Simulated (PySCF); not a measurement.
CH2I (SMILES [CH2]I), doublet, geometry from GFN2-xTB (core potentials on I). Base run: DF-PBE/def2-TZVP (PySCF).

Input for PySCF:
```python
from pyscf import gto, scf, dft

mol = gto.Mole()
mol.atom = '''
    C    -1.762385   -0.018338    0.078812
    I     0.285168    0.003081   -0.007704
    H    -2.280464    0.907456   -0.053396
    H    -2.259136   -0.960742   -0.011142
'''
mol.basis = 'def2-tzvp'
mol.ecp = {'I': 'def2-tzvp'}
mol.charge = 0
mol.spin = 1
mol.verbose = 3
mol.build()

mf = dft.UKS(mol)
mf.xc = 'pbe'
mf = mf.density_fit(auxbasis='def2-universal-jkfit')
mf.kernel()
mf.analyze()
```

Variants of this job, named by their change:

```csv
change,ΔE vs base (kcal/mol),<S^2>,SCF cycles,dipole (D)
base,0.000,0.754,14,0.60
reference = restricted open-shell,0.94,0.750,15,0.58
charge = 0; multiplicity = 6,313.0,8.754,15,2.13
charge = 0; multiplicity = 4,108.5,3.755,14,0.48
charge = 2; multiplicity = 2,581.8,0.765,17,-
charge = 1; multiplicity = 3,229.8,2.005,14,-
charge = 1; multiplicity = 3; reference = restricted open-shell,231.2,2.000,16,-
charge = 0; multiplicity = 6; reference = restricted open-shell,314.4,8.750,37,2.11
charge = 1; multiplicity = 1,192.8,0.000,14,-
charge = -1; multiplicity = 1,-5.72,0.000,14,-
```

Open shells are given as the SCF converged; they aren't shown to be the lowest states, and a large step between rows can be another state.

All states are at the same geometry, so the differences are vertical. Another spin state of an ion may lie lower. Anions depend strongly on diffuse functions, and one that lies above the neutral species isn't bound at this level. A row whose <S^2> is well above S(S+1) is a mixture of spin states.
